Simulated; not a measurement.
The numbers below are computed, except where a source is named.
Eu2+, 61 electrons, occupied as [Kr] 4d10 4f7.5 5s2 5p5.5 (fractional occupations, a model configuration). Code: a radial shooting solver on a logarithmic mesh with Libxc functionals. Model: scalar-relativistic Kohn-Sham, LDA (Slater exchange, Perdew-Wang correlation), spin-unpolarised, spherical densities, point nucleus.

Normalised radial functions P(r) = r R(r), r in bohr:

| r | 4s | 4p | 4f |
|---|---|---|---|
| 0.001395 | 0.1328 | 0.0043 | 0.0000 |
| 0.001846 | 0.1650 | 0.0070 | 0.0000 |
| 0.002443 | 0.2027 | 0.0113 | 0.0000 |
| 0.003232 | 0.2455 | 0.0183 | 0.0000 |
| 0.004276 | 0.2913 | 0.0294 | 0.0000 |
| 0.005613 | 0.3347 | 0.0463 | 0.0000 |
| 0.007426 | 0.3712 | 0.0732 | 0.0000 |
| 0.009826 | 0.3875 | 0.1140 | 0.0000 |
| 0.013 | 0.3669 | 0.1737 | 0.0001 |
| 0.0172 | 0.2897 | 0.2561 | 0.0002 |
| 0.02276 | 0.1386 | 0.3607 | 0.0005 |
| 0.03012 | -0.0876 | 0.4757 | 0.0014 |
| 0.03985 | -0.3544 | 0.5688 | 0.0038 |
| 0.05272 | -0.5716 | 0.5813 | 0.0096 |
| 0.06976 | -0.5993 | 0.4374 | 0.0232 |
| 0.0923 | -0.3138 | 0.0884 | 0.0529 |
| 0.1221 | 0.2557 | -0.4056 | 0.1124 |
| 0.1603 | 0.7945 | -0.8016 | 0.2150 |
| 0.2121 | 0.8606 | -0.7877 | 0.3797 |
| 0.2806 | 0.1719 | -0.1663 | 0.5970 |
| 0.3713 | -0.8998 | 0.7881 | 0.8225 |
| 0.4913 | -1.5480 | 1.4395 | 0.9799 |
| 0.65 | -1.3651 | 1.3835 | 1.0070 |
| 0.8601 | -0.7403 | 0.8495 | 0.9035 |
| 1.138 | -0.2476 | 0.3381 | 0.7196 |
| 1.506 | -0.0480 | 0.0831 | 0.5156 |
| 1.992 | -0.0048 | 0.0114 | 0.3340 |
| 2.636 | -0.0002 | 0.0008 | 0.1927 |
| 3.488 | 0.0000 | 0.0000 | 0.0945 |
| 4.615 | 0.0000 | 0.0000 | 0.0365 |

4s: eigenvalue -357.74 eV, 3 radial nodes at r = 0.0273, 0.109, 0.294 bohr, <r> = 0.567 bohr, 90 % of the charge inside 0.815 bohr. 4p: eigenvalue -269.49 eV, 2 radial nodes at r = 0.0974, 0.295 bohr, <r> = 0.600 bohr, 90 % of the charge inside 0.874 bohr. 4f: eigenvalue -15.261 eV, 0 radial nodes, <r> = 0.982 bohr, 90 % of the charge inside 1.75 bohr.

The run behind this took 0.18 s of wall time on one thread (processor not recorded).
